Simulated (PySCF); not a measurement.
Molecule: SMILES CCC(C)=[Se], C$_{4}$H$_{8}$Se.

Molfile (atoms numbered from 1):
```
C4H8Se
     RDKit          3D

 13 12  0  0  0  0  0  0  0  0999 V2000
   -1.6496   -0.0932    0.3680 C   0  0  0  0  0  0  0  0  0  0  0  0
   -0.7060    0.5371   -0.6589 C   0  0  0  0  0  0  0  0  0  0  0  0
    0.6737    0.7422   -0.1010 C   0  0  0  0  0  0  0  0  0  0  0  0
    1.5742   -0.4475   -0.1357 C   0  0  0  0  0  0  0  0  0  0  0  0
    1.1757    2.2901    0.5894 Se  0  0  0  0  0  2  0  0  0  0  0  0
   -2.6525   -0.2250   -0.0643 H   0  0  0  0  0  0  0  0  0  0  0  0
   -1.2959   -1.0808    0.7015 H   0  0  0  0  0  0  0  0  0  0  0  0
   -1.7387    0.5538    1.2532 H   0  0  0  0  0  0  0  0  0  0  0  0
   -0.6418   -0.1182   -1.5462 H   0  0  0  0  0  0  0  0  0  0  0  0
   -1.1148    1.5050   -0.9818 H   0  0  0  0  0  0  0  0  0  0  0  0
    1.7959   -0.7073   -1.1865 H   0  0  0  0  0  0  0  0  0  0  0  0
    1.0694   -1.3294    0.2960 H   0  0  0  0  0  0  0  0  0  0  0  0
    2.5174   -0.2702    0.3941 H   0  0  0  0  0  0  0  0  0  0  0  0
  1  2  1  0
  2  3  1  0
  3  4  1  0
  3  5  2  0
  1  6  1  0
  1  7  1  0
  1  8  1  0
  2  9  1  0
  2 10  1  0
  4 11  1  0
  4 12  1  0
  4 13  1  0
M  END
```

Geometry PBE0-D3(BJ)/def2-SVP throughout; GIAO in PySCF 2.14, gas phase, one conformer, non-relativistic; equivalent atoms averaged; basis pcSseg-1.

(1) How do the shifts δ (against TMS, Me2Se at the same level) depend on the functional? (ppm; last column core-seconds on shared hosts with different chips, so compare them loosely)

(2) Which nucleus moves most, in ppm?

## Answers

(1) 
```tsv
functional	kind	C3	C2	C4	C1	Se5	H11/H12/H13	H9/H10	H6/H7/H8	core-s
HF	Hartree–Fock	333.3	47.3	40.6	17.9	1990.9	3.10	3.03	1.31	8.3
LDA	LDA	308.7	57.0	47.1	21.3	2611.5	3.39	3.40	1.43	20
PBE	GGA	297.4	55.6	45.5	22.2	2421.4	3.32	3.36	1.42	23
BLYP	GGA	303.2	56.3	45.3	22.7	2427.2	3.27	3.32	1.43	28
BP86	GGA	298.6	55.7	45.9	22.3	2421.0	3.33	3.35	1.43	32
OPBE	GGA	280.2	52.6	43.7	21.8	2335.5	3.32	3.38	1.41	29
KT2	GGA	280.4	54.6	44.6	21.7	2171.2	3.28	3.29	1.42	29
KT3	GGA	276.0	53.2	43.1	22.0	2162.9	3.23	3.29	1.40	35
B97-D	GGA	290.5	54.3	44.3	22.4	2353.3	3.29	3.32	1.44	40
B3LYP	global hybrid	311.7	54.4	44.6	21.3	2402.6	3.22	3.24	1.39	24
PBE0	global hybrid	307.6	53.3	44.6	20.7	2382.5	3.26	3.25	1.37	22
mPW1PW91	global hybrid	308.6	53.2	44.7	20.8	2385.4	3.25	3.25	1.37	21
WP04	global hybrid	308.4	53.5	44.2	22.3	2407.5	3.09	3.12	1.33	13
B97-2	global hybrid	300.0	52.6	43.9	21.0	2344.8	3.24	3.24	1.38	13
BHandHLYP	global hybrid	322.3	51.7	43.2	19.8	2295.6	3.16	3.14	1.34	13
CAM-B3LYP	range-separated hybrid	322.7	52.8	43.8	19.9	2504.2	3.17	3.18	1.35	19
wB97X-D	range-separated hybrid	313.6	52.3	44.2	20.3	2428.4	3.18	3.17	1.35	18
LC-wPBE	range-separated hybrid	326.6	50.4	43.4	18.8	2640.1	3.16	3.15	1.31	27
```

(2) Se5 (selenium bonded to C): from 1990.9 ppm with HF to 2640.1 ppm with LC-wPBE. The smallest spread is 0.14 ppm, at H6/H7/H8. Proton shifts span only some 12 ppm, so a few tenths of a ppm matter as much there as several ppm in carbon.

Relativistic effects, spin–orbit coupling among them, are left out; they matter for Se and for the light atoms bonded to it.
